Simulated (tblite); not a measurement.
Compound: C4H9Si2 (doublet state).
Structure used (GFN2-xTB), in Å, numbered top down from 1:
```
atom  x, y, z in Å
C1    -2.5472    2.5925    1.0407
C2    -2.3441    1.4672    0.6756
Si3   -2.1250   -0.2740    0.0385
C4    -0.2754   -0.6638    0.3129
C5     0.6546    0.2627   -0.4646
Si6    2.4901   -0.1891   -0.2335
H7    -2.9900   -1.1736    0.8101
H8    -2.4640   -0.2921   -1.3900
H9    -0.0986   -1.6986    0.0102
H10   -0.0382   -0.6067    1.3767
H11    0.4004    0.2273   -1.5262
H12    0.4846    1.2920   -0.1428
H13    2.8308   -0.1122    1.1884
H14    3.3156    0.7363   -1.0090
H15    2.7019   -1.5599   -0.7088
```

Calculated harmonic vibrations of the isolated species, GFN2-xTB (tblite), most abundant isotopes, no scaling. Errors from tens to a few hundred cm⁻¹ against measured bands are possible. Modes of hydrogen on silicon can be 10 to 20 % off. One conformer, not necessarily the lowest. Open shells enter through the occupations alone, without spin polarisation, and single modes of such species can be off by tens of per cent.

Harmonic wavenumbers (cm⁻¹): 46.8, 56.5, 120.7, 132.9, 168.0, 182.9, 202.2, 263.7, 454.9, 504.5, 511.6, 534.1, 616.1, 629.2, 710.1, 737.6, 757.4, 769.7, 778.5, 792.0, 794.2, 831.3, 1064.0, 1069.3, 1193.2, 1266.1, 1293.2, 1473.7, 1482.1, 2196.1, 2218.6, 2231.3, 2244.8, 2263.0, 2275.1, 2951.7, 2962.3, 2976.5, 2978.9.

A = 4514, B = 949.3, C = 824.9 MHz; mass 113.024 u (most abundant isotopes); point group C1, symmetry number 1; spin multiplicity 2.

Zero-point energy?

Half the sum of the wavenumbers: 22367 cm⁻¹ = 63.95 kcal/mol.

Entropy at 273.15 K, 1 bar (ideal gas, RRHO, classical rotation)?

Translation 39.67, rotation 28.64, vibration 27.18, spin (R ln 2) 1.38: S = 96.9 cal/(mol K).

And Cp and H(273.15 K) − H(0)?

Cp = 34.88 cal/(mol K), of which vibrations give 26.93 (their classical limit is 39 R = 77.5); H(273.15 K) − H(0) = 6.03 kcal/mol without the zero-point energy, 3.86 from vibrations.

What must be added to the electronic energy to get the Gibbs energy at 273.15 K and 1 bar?

ZPE + [H(273.15 K) − H(0)] − T·S = 63.95 + 6.03 − 26.46 = 43.52 kcal/mol.

Blend soft modes into free rotors: weight 1/[1 + (100 cm⁻¹/ν̃)⁴] for the oscillator and the rest for a rotor with moment μB/(μ + B), μ = h/(8π²ν), B = 10⁻⁴⁴ kg m². What vibrational entropy results?

24.86 cal/(mol K) in place of 27.18, which changes −T·S at 273.15 K by +0.63 kcal/mol.

Which modes carry the vibrational entropy at 273.15 K?

46.8 cm⁻¹: 4.77; 56.5 cm⁻¹: 4.40; 120.7 cm⁻¹: 2.92; 132.9 cm⁻¹: 2.74; 168.0 cm⁻¹: 2.29; 182.9 cm⁻¹: 2.14 cal/(mol K); the other 33 give 7.92 together.

Hindered rotation and anharmonicity are outside this model. Other conformers, if any are populated, would add a mixing term that is left out. The structure is chiral; the term R ln 2 for an equal mix with its mirror image is left out.

Run time: the GFN2-xTB harmonic vibrations run behind this (15 atoms in its input) took 0.56 s of wall time on one thread of AMD EPYC 7B13. The host was shared with other jobs, which can slow a run.
